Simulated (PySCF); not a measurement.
## Pb(IV) with different ligands

Computed with PySCF 2.14.0, PBE0, def2-SVP on the ligands, density fitting, scalar-relativistic core potentials, no spin-orbit coupling, vacuum. The metal has def2-SVP with ECP60. Each complex is relaxed within the symmetry of a template of the same shape. Distances are means of the shortest metal–ligand contacts, charges and spins Mulliken's; removal energies are rigid, with the ligand's formal charge and no counterpoise, so too large; for an anion taken off a cation in vacuum most of it is the attraction of opposite charges, and multiply charged cations can part far more cheaply with an electron moved from ligand to metal. Ligands: NC cyanide bound by N.

```
    complex  point group  M–first ligand (Å)  charge on M (e)  HOMO–LUMO gap (eV)  removal of one first-named ligand (eV)  strongest infrared band, degenerate modes summed (cm⁻¹)    unstable modes (below −25 cm⁻¹)
[Pb(CH3)3]+           C1               2.216             0.80                5.71                                   17.54                                                      819  0 (lowest -16 cm⁻¹, within noise)
 [Pb(NC)3]+          D3h               2.084             1.43                3.12                                   14.11                                                     2083                                  0
[Pb(BH4)3]+          C3h               2.286             0.78                5.23                                   16.38                                                        –                                  3
[Pb(NH2)3]+          C3h               2.142             0.99                4.68                                   17.53                                                        –                                  3
    [PbH3]+          D3h               1.741             0.74                6.58                                   19.23                                                        –                          not given
 [Pb(OH)3]+          C3h               2.032             1.30                5.01                                   19.22                                                     3753                                  0
 [Pb(CN)3]+          D3h               2.108             1.19                5.46                                   16.14                                                     2327                                  0
```

**Question.** What does the calculation give for [Pb(SH)3]+?

**Answer.** point group: C3h, M–first ligand (Å): 2.444, charge on M (e): 0.73, HOMO–LUMO gap (eV): 3.95, removal of one first-named ligand (eV): 15.96, strongest infrared band, degenerate modes summed (cm⁻¹): 2685, unstable modes (below −25 cm⁻¹): 0.
```xyz
7

Pb    0.0000    0.0000    0.4878
S     2.3865    0.5263    0.4860
H     2.7506   -0.7811    0.4870
S    -1.6490    1.8036    0.4860
H    -0.6989    2.7726    0.4870
S    -0.7375   -2.3299    0.4860
H    -2.0517   -1.9915    0.4870
```

Members with unstable modes aren't minima as they stand: saddle points kept by symmetry or, where the modes are soft, flat surfaces and noise. Moved off a saddle point of the template and relaxed again: [Pb(CH3)3]+, [Pb(NH2)3]+, [Pb(SH)3]+, [Pb(OH)3]+. One start shape was tried for each, so a minimum needn't be the lowest isomer.

Cost: 31 timed runs behind this (inputs of 4 to 16 atoms) took 0.2 s to 4.5 min of wall time each (median 15 s), on 2 threads of various Arm Neoverse and Intel Xeon processors. The hosts were shared with other jobs.
